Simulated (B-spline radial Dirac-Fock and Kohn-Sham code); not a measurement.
# Form factor and incoherent scattering function of Cf⁺

System: californium as Cf⁺ in the configuration 1s2 2s2 2p6 3s2 3p6 3d10 4s2 4p6 4d10 4f14 5s2 5p6 5d10 5f10 6s2 6p6 7s1.

The computed values come from a B-spline atomic structure program: relativistic Hartree-Fock (Dirac-Fock) wave functions, averaged over the configuration. f₀ is the Fourier transform of the spherical electron density, S the Waller-Hartree incoherent function, and s = sin θ/λ.

```tsv
s (Å⁻¹)	f₀	S
0	97.000	0.000
0.05	95.759	1.521
0.1	92.548	4.733
0.15	88.269	8.192
0.2	83.538	11.442
0.25	78.720	14.380
0.3	74.068	17.114
0.35	69.740	19.730
0.4	65.799	22.225
0.45	62.244	24.575
0.5	59.037	26.786
0.6	53.486	30.887
0.7	48.824	34.667
0.8	44.836	38.157
0.9	41.385	41.386
1	38.362	44.389
1.1	35.679	47.169
1.2	33.259	49.708
1.4	29.000	54.033
1.6	25.336	57.519
1.8	22.218	60.477
2	19.658	63.131
2.5	15.443	68.973
3	13.159	73.836
3.5	11.477	77.644
4	9.903	80.525
5	7.252	84.545
6	5.672	87.312
```

f₀ starts at the number of electrons, 97, and has fallen to half at s ≈ 0.71 Å⁻¹. The sum of ⟨r²⟩ over the electrons is 70.25 bohr².
